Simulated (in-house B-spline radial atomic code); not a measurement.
KLI/ALDAx excitations of the radium ion Ra⁸⁺

Method: KLI/ALDAx. Computed with an all-electron radial atomic-structure program (B-spline basis): linear response of the closed shell [Xe] 4f14 5d10 6s2 with the adiabatic LDA exchange kernel on the exchange-only KLI potential; scalar-relativistic (spin-free one-electron X2C), finite nucleus, no spin-orbit coupling, no double excitations, S, P, D and F terms only; shells from n = 4 respond. Only terms of natural parity with L up to 3 were computed.

Spin-orbit coupling is strong here, so these LS terms don't match observed levels.

Command:
```bash
python run_td.py task.json out
```
Settings (radii: box in bohr, nucleus in fm):
```
Z                        88
electrons                80
configuration            [Xe] 4f14 5d10 6s2
hamiltonian              x2c
method                   kli
box_radius               11.59
rms_radius               5.7211
intervals                99
```

Time taken, with all properties: 7.6 s on 1 thread of Arm Neoverse N1, with other jobs on the host.

The lowest states, in the order of their Tamm-Dancoff energies; the method's threshold (minus the highest occupied level) is 124.82 eV. Labels give the largest channel, * marks a mixed state, and oscillator strengths are full-response dipole values. Semilocal kernels can invert the small singlet-triplet splittings of Rydberg terms. Energies in eV:

```csv
state,full response,Tamm-Dancoff,oscillator strength
6s → 6p 3P,21.197,21.278,-
6s → 6p 1P,25.662,26.255,1.76
6s → 5f 3F,?,?,-
6s → 5f 1F,40.09,40.11,-
6s → 6d 3D,47.97,48.00,-
6s → 6d 1D,49.50,49.53,-
6s → 7s 3S,56.18,56.19,-
6s → 7s 1S,57.36,57.40,-
5d → 6p 3P,63.70,63.72,-
5d → 6p 3F,?,?,-
```

Question: Where does 6s → 5f 3F lie?

Answer: At 38.42 eV in full response, 38.46 eV in Tamm-Dancoff.

Question: Where does 5d → 6p 3F lie?

Answer: At 64.02 eV in full response, 64.04 eV in Tamm-Dancoff.

Question: How large is the singlet-triplet splitting of 6s → 6p (P terms) in Tamm-Dancoff?

Answer: 4.98 eV, from the unrounded values.

Question: What polarisabilities and dispersion coefficient does the method give?

Answer: Dipole 3.23 bohr³, quadrupole 4.383 bohr⁵, C6 12.63 hartree·bohr⁶ for two such species.
